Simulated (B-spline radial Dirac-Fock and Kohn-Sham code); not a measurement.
**Elastic scattering of 4.46 keV electrons by atomic polonium**

Level of theory: relativistic (Dirac) partial waves in the static field of the Dirac-Fock atom with Furness-McCarthy exchange, without polarisation or absorption potentials; a radial atomic solver.

```
θ (°)  dσ/dΩ (a₀²/sr)  Sherman function
    0             306             0.000
   10            6.72            -0.001
   20           0.938            -0.004
   30           0.300             0.017
   40           0.138             0.037
   50          0.0761            -0.007
   60          0.0501            -0.093
   70          0.0398            -0.105
   80          0.0346            -0.009
   90          0.0289             0.129
  100          0.0211             0.251
  110          0.0134             0.276
  120          0.0104            -0.015
  130          0.0168            -0.270
  140          0.0343            -0.226
  150          0.0604            -0.147
  160          0.0885            -0.086
  170           0.110            -0.039
  180           0.118             0.000
```

The total elastic cross section is 5.49 a₀², the first transport cross section 0.522 a₀² and the second, weighted with (3/2) sin²θ, 0.626 a₀². The mean deflection is ⟨1 − cos θ⟩ = 0.0951, and 3.4 % of the collisions scatter beyond 90°.

On this grid of angles the cross section has a minimum near 120°.

Values without a named source are computed, but for edge energies of neutral atoms, which are taken from tables.
